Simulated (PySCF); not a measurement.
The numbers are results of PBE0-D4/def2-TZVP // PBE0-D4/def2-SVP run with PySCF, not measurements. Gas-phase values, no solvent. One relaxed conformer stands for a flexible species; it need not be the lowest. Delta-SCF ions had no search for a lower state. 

Reference species (SMILES): `COc1cc2cccccc-2c1` (C–O–C–C torsion 0°) (neutral, multiplicity 1).

```yaml
HOMO–LUMO gap: 3.91 eV
vertical ionisation energy (Delta-SCF): 7.28 eV
```

Changed species: `COc1cccc2cccc-2c1` (C–O–C–C torsion 180°).

**Question.** What does the change do to the HOMO–LUMO gap and vertical ionisation energy (Delta-SCF)?

**Answer.** the HOMO–LUMO gap decreases by 0.63 eV, to 3.28 eV; the vertical ionisation energy (Delta-SCF) falls by 0.35 eV, to 6.93 eV.
